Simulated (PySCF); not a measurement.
These compounds are isomers of formula C₈H₇F.

A. `C#CC1=CC(C)=C[C@@H]1F`
B. `C(C#C)#C/C(C)=C(/C)F`
C. SMILES C(=C)C1=CC(=C)/C1=C/F
D. `F[C@@]12[C@H]3C=C[C@@H]1[C@@H]2C=C3`

Spectrum 1. $^{1}$H NMR (500 MHz, computed): δ 6.96 (m, 1H), 6.80 (s, 1H), 6.78 (m, 1H), 6.52 (m, 1H), 5.91 (m, 1H), 5.03 (m, 1H), 4.91 (m, 1H). $^{13}$C{$^{1}$H} NMR (computed): δ 160.7 (C), 150.8 (C), 147.0 (CH), 143.5 (CH), 134.7 (CH), 132.8 (CH2), 128.4 (C), 100.7 (CH2).

Spectrum 2. $^{1}$H NMR (500 MHz, computed): δ 2.16 (m, 3H), 2.00 (s, 1H), 1.77 (s, 3H). $^{13}$C{$^{1}$H} NMR (computed): δ 180.7 (C), 99.9 (C), 89.9 (C), 81.7 (CH), 74.5 (C), 73.8 (C), 19.7 (CH3), 18.6 (CH3).

Spectrum 3. $^{1}$H NMR (500 MHz, computed): δ 6.14 (m, 2H), 5.00 (m, 2H), 3.66 (m, 2H), 3.38 (m, 1H). $^{13}$C{$^{1}$H} NMR (computed): δ 138.8 (CH), 124.0 (CH), 114.9 (C), 59.6 (CH), 50.1 (CH).

Spectrum 4. $^{1}$H NMR (500 MHz, computed): δ 6.67 (m, 1H), 6.21 (m, 1H), 5.57 (m, 1H), 3.35 (s, 1H), 2.05 (s, 3H). $^{13}$C{$^{1}$H} NMR (computed): δ 151.7 (C), 151.3 (CH), 138.4 (C), 137.7 (CH), 102.1 (CH), 98.1 (CH), 83.2 (C), 18.0 (CH3).

[PySCF 2.14: GFN2-xTB structure; GIAO PBE0/pcSseg-1 shieldings; one computed conformer; no relativistic terms; no solvent; fast rotation and ring inversion assumed for equivalent nuclei]

Chemical shifts δ = σref − σ; $^{1}$H (31.72 ppm) and $^{13}$C (186.93 ppm) against TMS, all at this level. Splittings of carbon signals by F and P are missing where no couplings were computed. Where no couplings were computed, multiplicities follow the n + 1 count of equivalent neighbours, and m marks all less simple cases (inequivalent or close neighbours, rings, F or P nearby). Shifts are as computed. Against solution values, carbons near 30 ppm lie about +3 ppm off and those near 130 ppm about +5 ppm. Of 1211 compounds with measured shifts, 218 miss one by over three times the rms of a fit or turn the order of signals round; such compounds aren't used in these exercises.

Match each spectrum to its structure.

Answers

1–C, 2–B, 3–D, 4–A.

- Spectrum 1 (C): 8 $^{13}$C signals; δC 160.7 is a fully substituted alkene carbon; δC 150.8 is a fully substituted alkene carbon.
- Spectrum 2 (B): 8 $^{13}$C signals; δC 89.9 is an alkyne carbon; δC 81.7 is a terminal alkyne carbon.
- Spectrum 3 (D): 5 $^{13}$C signals; δC 138.8 is an alkene CH; δC 124.0 is an alkene CH.
- Spectrum 4 (A): 8 $^{13}$C signals; δC 151.7 is a fully substituted alkene carbon; δC 151.3 is an alkene CH.

Time and hardware: 4 timed runs behind this (PBE0/pcSseg-1 NMR shielding; inputs of 16 atoms) needed 32 to 59 s of wall time each, on one thread of Arm Neoverse V1 (where recorded). Some hosts were shared with other jobs.
